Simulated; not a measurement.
Reactions of C2H9ClSi2 (`C[Si](C)([SiH3])Cl`).

Calculated with an electronic-structure code (gas phase, PBE0-D4/def2-TZVP geometries, no zero-point term in ΔE). CCSD(T)/CBS adds triple-zeta CCSD(T) − MP2 to the extrapolated MP2 energy (def2 sets, frozen cores). This one scheme is used for every species. Functionals use def2-TZVPP. No spin–orbit coupling; open shells (•) take unrestricted orbitals. For Ge outer-core shells are correlated without core-valence functions, which leaves a few kJ/mol of doubt a bond. Scalar relativity is left out up to krypton. One conformer a species, not always the lowest.

```
                                                                                            reaction  HF/CBS(def2) (eV)  r2SCAN-D4 (eV)  PBE-D4 (eV)  CCSD(T)/CBS(def2) (eV)
                                                         `C[Si](C)([SiH3])Cl` → `[SiH3]CC([SiH3])Cl`               2.40            2.51         2.45                    2.39
`C[Si](C)([SiH3])Cl` + germanium tetrachloride → `C[Si]([SiH3])(Cl)Cl` + `[CH3][Ge]([Cl])([Cl])[Cl]`              -0.48           -0.47        -0.45                   -0.52
                             `C[Si](C)([SiH3])Cl` + `CO[SiH2]P` → `C[Si](C)(P)Cl` + `CO[SiH2][SiH3]`               0.00            0.02         0.02                    0.01
                                                    `C[Si](C)([SiH3])Cl` → `C[Si](C)Cl`• + `[SiH3]`•               2.45            3.19         3.30                    3.50
                                                        `C[Si](C)([SiH3])Cl` → `C[SiH3]` + `C[Si]Cl`               1.79            2.22         2.10                    2.05
                                                 `C[Si](C)([SiH3])Cl` + H₂O → `C[Si](C)(O)Cl` + SiH₄              -1.46           -1.18        -0.97                   -1.15
                                                        `C[Si](C)([SiH3])Cl` → `C[Si]C` + `[SiH3]Cl`               2.26            2.77         2.67                    2.55
                                                 `C[Si](C)([SiH3])Cl` + PH₃ → `C[Si](C)(P)Cl` + SiH₄              -0.27           -0.26        -0.22                   -0.28
                                         `C[Si](C)([SiH3])Cl` + acetylene → `C#C[Si](C)(C)Cl` + SiH₄              -0.63           -0.48        -0.36                   -0.49
                                          `C[Si](C)([SiH3])Cl` + Cl₂ → `C[Si](C)(Cl)Cl` + `[SiH3]Cl`              -4.21           -3.90        -3.56                   -3.90
```

Largest T1 diagnostic: 0.015, for `[SiH3]`•.

Wall-clock times of runs on species here (2 to 14 atoms): PBE-D4/def2-TZVPP single point (22 runs), 0.25 to 3.7 s each on 2 to 4 threads, plus one NVIDIA H100 GPU for 3 of the runs; r2SCAN-D4/def2-TZVPP single point (22 runs), 0.45 to 7 s each on 2 to 4 threads, plus one NVIDIA H100 GPU for 3 of the runs; CCSD(T)/def2-TZVPP single point (22 runs), 0.3 s to 5.2 min each on 2 to 4 threads, plus one NVIDIA H100 GPU for 3 of the runs; PBE0-D4/def2-TZVP vibrational analysis (18 runs), 0.8 s to 3.4 min each on 2 to 4 threads. They ran on various AMD EPYC, Arm Neoverse and Intel Xeon processors (where recorded). Some hosts and some GPUs were shared, and the program was a development build.
